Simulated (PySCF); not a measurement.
## Basis set benchmark on one molecule

Molecule: SMILES O=[N+]([O-])C1CCCC1, C₅H₉NO₂.

Cartesian coordinates in Å; atom numbers follow the order of the lines, from 1:
```xyz
17

O     1.5848    1.1908   -1.3420
N     1.9557    0.6056   -0.3495
O     3.1002    0.3099   -0.0993
C     0.9116    0.1374    0.6338
C     0.2948   -1.1608    0.0821
C    -0.9731   -0.7017   -0.6296
C    -1.5064    0.3767    0.3087
C    -0.2489    1.1345    0.7595
H     1.4816   -0.0243    1.5552
H     0.0377   -1.8013    0.9412
H     1.0015   -1.7270   -0.5422
H    -0.7124   -0.2601   -1.6047
H    -1.6844   -1.5216   -0.8088
H    -2.2491    1.0375   -0.1616
H    -1.9973   -0.0968    1.1757
H    -0.3271    1.5294    1.7822
H    -0.0537    1.9821    0.0882
```

Geometry PBE0-D3(BJ)/def2-SVP throughout; GIAO in PySCF, gas phase, one conformer, non-relativistic; equivalent atoms averaged; functional PBE0.

Reference values (measured; solution, not stated per compound (mostly CDCl3 or CCl4); Pretsch, Buehlmann, Badertscher, Structure Determination of Organic Compounds, 4th ed. (2009)): δ(C4) = 87.0 ppm, δ(C5/C8) = 32.6 ppm, δ(C6/C7) = 24.8 ppm. Computed shifts are taken against TMS, calculated as an isolated molecule at each level.

Task: How do the basis sets pcSseg-0, cc-pVDZ, def2-SVP, aug-cc-pVDZ, def2-TZVP perform against the reference? Times are CPU seconds on 1 thread of an Intel Xeon Platinum 8488C, shared host.

Result: 
```tsv
basis set	functions	C4	C5/C8	C6/C7	mean abs. error C	core-s
pcSseg-0	90	94.8	37.0	28.6	5.3	10
cc-pVDZ	157	85.7	34.7	28.5	2.4	22
def2-SVP	157	83.7	32.7	26.3	1.6	21
aug-cc-pVDZ	265	84.5	34.6	28.1	2.6	51
def2-TZVP	302	88.5	36.0	29.0	3.0	62
```

For 13C the closest is def2-SVP (1.6 ppm) and the furthest pcSseg-0 (5.3 ppm). Where a smaller basis beats a larger one, errors probably cancel. One molecule is a small sample, and vibrational and solvent effects are absent from the calculation.

A small basis that lands close on one nucleus may do so by chance; judge by the trend and by all nuclei.
